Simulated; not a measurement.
Starting geometry of a relaxation: Al(Me)(OiPr), reference geometry (rough xTB geometry).

```xyz
16

Al     0.5489     0.1332     1.8691
C     -0.1092     1.4384     3.2992
H     -0.5576     0.9160     4.1472
H     -0.8528     2.1442     2.9195
H      0.7294     2.0252     3.6863
O      0.0953    -0.0908     0.2932
C     -0.2867    -0.2735    -1.0443
C     -0.5335    -1.7554    -1.3100
C      0.7923     0.2816    -1.9704
H     -1.2217     0.2842    -1.2042
H      0.3799    -2.3185    -1.1277
H     -0.8501    -1.9098    -2.3389
H     -1.3076    -2.1271    -0.6417
H      0.9524     1.3369    -1.7614
H      1.7272    -0.2523    -1.8047
H      0.4935     0.1679    -3.0110
```
Charge 0, spin multiplicity 2.

Level of theory: PBE0/def2-TZVP, unrestricted as run.

After 40 energy evaluations the energy has fallen by 16.28 kJ/mol and the intended bonds are there, in a shape that is bent, 114°. The end point (C1): very flat minimum (lowest mode 8i cm⁻¹; its symmetry is not resolved).

Final geometry:
```xyz
16

Al     0.8007     0.5887     1.4848
C     -0.0062     1.2645     3.1489
H     -0.7128     0.5221     3.5337
H     -0.5664     2.1797     2.9323
H      0.7330     1.4785     3.9224
O     -0.3070     0.2947     0.2362
C     -0.3989    -0.1787    -1.0795
C     -0.5279    -1.6915    -1.0839
C      0.7713     0.2911    -1.9256
H     -1.3205     0.2437    -1.5047
H      0.3856    -2.1513    -0.6943
H     -0.6953    -2.0674    -2.0965
H     -1.3651    -2.0035    -0.4567
H      0.8443     1.3809    -1.9091
H      1.7096    -0.1231    -1.5434
H      0.6554    -0.0283    -2.9645
```

Another start of this set ends 2.01 kJ/mol lower at this level (bent, 115°; that end against this one: another conformation, Al–O–C–C torsions 118/119° against 39/86°; Cs). At the end point <S²> = 0.75. Bonds are judged by distance (1.2 times the sum of covalent radii, 1.32 for bridging hydrogen, 1.5 where pieces are held stiffly; atoms across a flat four-ring of two O, N, S or halogen bridges, and doubly bridged s-block atoms, are not joined).
